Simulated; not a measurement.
**Abstraction of H: C3H6 + C2H5Ge → C3H5 + C2H6Ge**

Species: C3H6 (cyclopropane) `C1CC1`, singlet; C2H5Ge `C=[CH][GeH2]`, doublet; C3H5 (cyclopropyl) `[CH]1CC1`, doublet; C2H6Ge `C=[CH][GeH3]`, singlet. A radical takes H: the energy is the difference in strength between the C–H bond broken and the Ge–H bond made.

Shapes, held fixed at every level: PBE0-D4/def2-TZVP. Flexible molecules stand in one conformer, not always the lowest. Programs: an electronic-structure code. The zero-point and thermal change to 298 K, harmonic and unscaled (PBE0-D4/def2-TZVP), is -13.2 kJ/mol.

```csv
level,kind,ΔH(298 K) (kJ/mol),core time (sum over the molecules)
HF/def2-SVP,Hartree–Fock,+84.4,–
HF/def2-TZVPP,Hartree–Fock,+84.0,–
SPW92/def2-TZVPP,LDA,+112.8,11 s
BHLYP-D4/def2-TZVPP,global hybrid,+96.2,24 s
r2SCAN0-D4/def2-TZVPP,global hybrid,+95.8,42 s
wB97M-V/def2-TZVPP,range-separated hybrid,+105.5,89 s
B2PLYP/def2-TZVPP,double hybrid,+100.8,41 s
```

B2PLYP/def2-TZVPP gives ΔH(298 K) = +100.8 kJ/mol; the levels span +84.0 to +112.8. The median of the levels is +96.2. No measured value is set beside it here. Spin contamination: C2H5Ge (⟨S²⟩ up to 0.88). Open shells run unrestricted. Relativity is left out for Ge. Outer-core shells of Ge are correlated, in sets that cover them unevenly. Core time is wall time times threads, on shared x86 and Arm servers, and rough.

Time and hardware: 32 timed runs behind this (inputs of 8 to 9 atoms) took 0.95 s to 2 min of wall time each (median 4.1 s), on 2 to 4 threads of Intel Xeon 6975P-C (where recorded). Of these: BHLYP-D4/def2-TZVPP single point (4 runs), 2 to 3.4 s each; PBE0-D4/def2-TZVP vibrational analysis (4 runs), 53 s to 2 min each. Each time covers all that its run computed. Some hosts were shared, so the times are rough. The program was a development build.
